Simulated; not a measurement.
The numbers below are computed, except where a source is named.
Question: Isoelectronic series with 47 electrons, all held in the configuration [Kr] 4d10 5s1, which need not be the ground one along the series. Level of theory: scalar-relativistic Kohn-Sham, r2SCAN, spin-polarised, spherical densities, finite nucleus; open shells are filled with parallel spins first (spin-orbit coupling, left out, can overturn this in heavy ions); meta-GGA in the generalised Kohn-Sham scheme; Fermi nuclear charge, rms radius of each element as measured or else 0.836 A^(1/3) + 0.57 fm (a radial shooting solver on a logarithmic mesh with Libxc functionals). Total energies (hartree) and orbital eigenvalues (eV):

ion,E (hartree),5s up,4d down,4d up
Ag,-5316.67557,-4.9606,-7.5002,-7.7162
Te5+,-6789.69432,-65.7549,-99.5328,-99.9412
La10+,-8468.6258,-162.2645,-244.4778,-245.0193
Sm15+,-10358.8704,-291.0409,-436.0403,-436.7095
Ho20+,-12467.5939,-451.6464,-672.6117,-673.4094
Ir30+,-17376.7841,-870.3619,-1278.838,-1279.905
Pb35+,-20199.9807,-1130.534,-1648.325,-1649.537
Fr40+,-23287.6265,-1426.558,-2062.208,-2063.574
U45+,-26657.7634,-1760.431,-2520.712,-2522.242
Bk50+,-30333.4958,-2134.723,-3024.116,-3025.822
No55+,-34340.4173,-2552.489,-3572.763,-3574.659

Estimate the row of Hf25+.

Answer: E (hartree) -14803.4192; 5s up -644.4700; 4d down -953.6065; 4d up -954.5363.

Run times: 12 timed runs behind this took 0.1 to 0.13 s of wall time each (median 0.11 s), on one thread (processor not recorded).
